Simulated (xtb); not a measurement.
C₅H₁₄NSi (SMILES C[CH]N([SiH3])C(C)C), doublet, geometry from GFN2-xTB, atoms displaced at random by about 0.05 Å a coordinate. Base run: GFN1-xTB (xtb).

Input for xtb:
```
$ xtb mol.xyz --gfn 1 --uhf 1 --opt --json

# file mol.xyz
21

C      2.49370397    -0.84056384    -0.67882903
C      1.08119874    -1.11482861    -0.45897441
N      0.17760016    -0.16743477     0.00652318
Si     0.67457030     1.43236464     0.33708485
C     -1.17723299    -0.59575014    -0.04495653
C     -1.71201416    -0.56516435     1.38714421
C     -2.01496456     0.28956803    -0.94814067
H      3.13021341    -0.89345902     0.27329641
H      2.97795848    -1.48254330    -1.27739147
H      2.72844453     0.10998933    -1.17132393
H      0.69536347    -2.15468441    -0.59191044
H      0.91584245     2.27192031    -0.82171682
H     -0.49425590     2.13028615     1.06650076
H      1.89658746     1.40127536     1.08763923
H     -1.14151273    -1.61841283    -0.46920368
H     -2.73955952    -1.18088401     1.42642944
H     -1.83222162     0.34965734     1.96753720
H     -1.14147214    -1.28744764     2.00890765
H     -1.59760165     0.40052923    -1.87316312
H     -2.17998930     1.26067337    -0.54493442
H     -3.06688445    -0.15840756    -0.99106013
```

The base run was repeated with changes; each row names its change, and settings that it needs were set with it.

| change | ΔE vs base (kJ/mol) | optimiser steps |
|---|---|---|
| base | 0.00 | 15 |
| opt level = tight | -0.02 | 21 |
| alpb = toluene | -21.91 | 14 |
| opt level = vtight | -0.03 | 36 |
| opt level = extreme | -0.03 | 37 |
| engine = inertial | 0.24 | - |
| opt level = sloppy | 0.08 | 11 |
| opt level = crude | 1.74 | 5 |
| alpb = chcl3 | -23.18 | 15 |
| opt level = loose | 0.08 | 11 |
